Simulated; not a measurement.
Reactions of C2H7InOS (`C[CH2][In]([OH])[SH]`).

Isolated molecules relaxed with PBE0-D4/def2-TZVP; ΔE leaves out vibrations. CBS: MP2 limit from def2 TZ/QZ plus the TZ coupled-cluster correction, frozen cores. This one scheme is used for every species. Functionals use def2-TZVPP. Open shells (•) are unrestricted, without spin–orbit coupling. def2 core potentials past Kr. For Br, In, Mg outer-core shells are correlated without core-valence functions, which leaves a few kJ/mol of doubt a bond. Scalar relativity is left out up to krypton. One conformer a species, not always the lowest.

```json
{"reaction": "`C[CH2][In]([OH])[SH]` + H₂ → `C[CH2][InH][OH]` + H₂S", "CCSD(T)/CBS(def2) (kJ/mol)": "83"}
{"reaction": "`C[CH2][In]([OH])[SH]` + `[SiH3]OC[SiH2]Cl` → `[OH][In]([SH])[O][SiH3]` + `CCC[SiH2]Cl`", "CCSD(T)/CBS(def2) (kJ/mol)": "-134"}
{"reaction": "`C[CH2][In]([OH])[SH]` + `N=C(N)Br` → `[OH][In]([SH])[Br]` + `CCC(=N)N`", "CCSD(T)/CBS(def2) (kJ/mol)": "-188"}
{"reaction": "`C[CH2][In]([OH])[SH]` + `[OH][Mg][F]` → `[OH][In]([F])[SH]` + `C[CH2][Mg][OH]`", "CCSD(T)/CBS(def2) (kJ/mol)": "133"}
{"reaction": "`C[CH2][In]([OH])[SH]` + `C[Si]N(C)C` → `C[CH2][In]([SH])[N](C)C` + `C[Si]O`", "CCSD(T)/CBS(def2) (kJ/mol)": "?"}
{"reaction": "`C[CH2][In]([OH])[SH]` + `NC[S][AlH2]` → `[NH2][In]([OH])[SH]` + `CCC[S][AlH2]`", "CCSD(T)/CBS(def2) (kJ/mol)": "?"}
{"reaction": "`C[CH2][In]([OH])[SH]` → `[OH][InH][SH]` + `C=C`", "CCSD(T)/CBS(def2) (kJ/mol)": "?"}
{"reaction": "`C[CH2][In]([OH])[SH]` → `C[CH2][In][OH]`• + `[SH]`•", "CCSD(T)/CBS(def2) (kJ/mol)": "325"}
{"reaction": "`C[CH2][In]([OH])[SH]` + H₂ → `[OH][InH][SH]` + `CC`", "CCSD(T)/CBS(def2) (kJ/mol)": "-38"}
{"reaction": "`C[CH2][In]([OH])[SH]` + NH₃ → `C[CH2][In]([NH2])[SH]` + H₂O", "CCSD(T)/CBS(def2) (kJ/mol)": "21"}
```

**Question.** Fill in the missing values. (An estimate is asked.)

**Answer.** Computed: `C[CH2][In]([OH])[SH]` + `C[Si]N(C)C` → `C[CH2][In]([SH])[N](C)C` + `C[Si]O`: +12.2 kJ/mol; `C[CH2][In]([OH])[SH]` + `NC[S][AlH2]` → `[NH2][In]([OH])[SH]` + `CCC[S][AlH2]`: -69.6 kJ/mol; `C[CH2][In]([OH])[SH]` → `[OH][InH][SH]` + `C=C`: +126.9 kJ/mol.

Largest T1 diagnostic: 0.018, for `C[CH2][In][OH]`•.

Wall-clock times of runs on species here (2 to 19 atoms): PBE0-D4/def2-TZVPP single point (27 runs), 0.05 to 13 s each on 2 to 4 threads, plus one NVIDIA H100 GPU for 3 of the runs; CCSD(T)/def2-TZVPP single point (27 runs), 0.1 s to 15 min each on 2 to 4 threads, plus one NVIDIA H100 GPU for 6 of the runs; PBE0-D4/def2-TZVP relaxation (27 runs), 0.15 s to 3.4 min each on 2 to 4 threads, plus one NVIDIA H100 GPU for 4 of the runs; PBE0-D4/def2-TZVP vibrational analysis (17 runs), 0.15 s to 3.1 min each on 2 to 4 threads. They ran on various AMD EPYC, Arm Neoverse and Intel Xeon processors (where recorded). Some hosts and some GPUs were shared, so the times are rough. The program was a development build.
